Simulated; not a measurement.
All-electron atom: Np V in [Rn] 5f3. Method: Dirac Kohn-Sham, LDA (Slater exchange, Perdew-Wang correlation), spin-unpolarised, spherical densities, finite nucleus; open shells are shared between the two j in proportion to 2j + 1; Fermi nuclear charge, rms radius 5.7436 fm; computed with a radial shooting solver on a logarithmic mesh with Libxc functionals.

Radial electron density D(r) = 4 pi r^2 rho(r):

| r (bohr) | D(r) (e/bohr) |
|---|---|
| 0.001301 | 33.86 |
| 0.001502 | 40.35 |
| 0.001749 | 48.23 |
| 0.00202 | 56.71 |
| 0.002333 | 66.14 |
| 0.002694 | 76.45 |
| 0.003137 | 88.06 |
| 0.003622 | 99.46 |
| 0.004183 | 110.8 |
| 0.00487 | 122.1 |
| 0.005624 | 131.5 |
| 0.006496 | 138.8 |
| 0.007562 | 143.7 |
| 0.008733 | 145.1 |
| 0.01009 | 143.4 |
| 0.01174 | 138.9 |
| 0.01356 | 133.4 |
| 0.01566 | 128.8 |
| 0.01823 | 127.1 |
| 0.02105 | 130.7 |
| 0.02432 | 139.9 |
| 0.02831 | 154.2 |
| 0.03269 | 168.5 |
| 0.03776 | 178.4 |
| 0.04395 | 179.7 |
| 0.05076 | 171.4 |
| 0.05862 | 158.0 |
| 0.0677 | 147.5 |
| 0.07882 | 147.6 |
| 0.09102 | 158.7 |
| 0.1051 | 172.0 |
| 0.1224 | 174.3 |
| 0.1413 | 158.3 |
| 0.1632 | 132.0 |
| 0.19 | 111.5 |
| 0.2195 | 110.5 |
| 0.2534 | 121.6 |
| 0.295 | 126.7 |
| 0.3407 | 112.9 |
| 0.3935 | 86.03 |
| 0.4581 | 59.55 |
| 0.5291 | 46.02 |
| 0.611 | 41.38 |
| 0.7113 | 37.74 |
| 0.8215 | 31.41 |
| 0.9487 | 23.79 |
| 1.104 | 17.37 |
| 1.276 | 13.48 |
| 1.473 | 10.62 |
| 1.701 | 7.825 |
| 1.981 | 4.887 |
| 2.287 | 2.605 |
| 2.642 | 1.129 |
| 3.075 | 0.3624 |
| 3.552 | 0.09432 |
| 4.102 | 0.01833 |
| 4.775 | 0.002288 |
| 5.514 | 0.0002212 |

D(r) has 4 maxima, at r = 0.00866, 0.0416, 0.116, 0.286 bohr, and minima at 0.0178, 0.0733, 0.206 bohr, inside which lie 2.08, 10.93, 30.24 electrons.

Cost: the run behind this took 0.17 s of wall time on one thread (processor not recorded).
